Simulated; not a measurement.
Ionisation of the neptunium ion Np73+, [Ar] 3d2, to [Ar] 3d1 as the strength of local exchange is varied. All-electron calculation, scalar-relativistic Kohn-Sham, Slater X-alpha exchange (alpha = 2/3 is LDA exchange), no correlation, spin-polarised, spherical densities, point nucleus; open shells are filled with parallel spins first (spin-orbit coupling, left out, can overturn this in heavy ions). Program: a radial shooting solver on a logarithmic mesh with Libxc functionals.

alpha,E(Np73+) (hartree),exchange (hartree),IE (eV),-e of the level emptied (eV),<r> of it (bohr)
0.567,-22469.6185,-202.4131,9113.0,9026.5 (3d),0.1260
0.667,-22505.8428,-238.3879,9144.9,9059.1 (3d),0.1258
0.693,-22515.2681,-247.7549,9153.2,9067.6 (3d),0.1257
0.712,-22522.1577,-254.6036,9159.3,9073.8 (3d),0.1257
0.734,-22530.1370,-262.5374,9166.4,9081.0 (3d),0.1256
0.739,-22531.9507,-264.3411,9168.0,9082.6 (3d),0.1256

NIST Atomic Spectra Database: 9270 +/- 90 eV (theoretical). The central value is not met in this range of alpha. Open shells are spherical and high-spin; term and fine-structure splittings are not resolved. Spin-orbit splitting is averaged out at the scalar-relativistic level.

Run times: 12 timed runs behind this needed 0.12 to 0.13 s of wall time each (median 0.12 s), on one thread (processor not recorded).
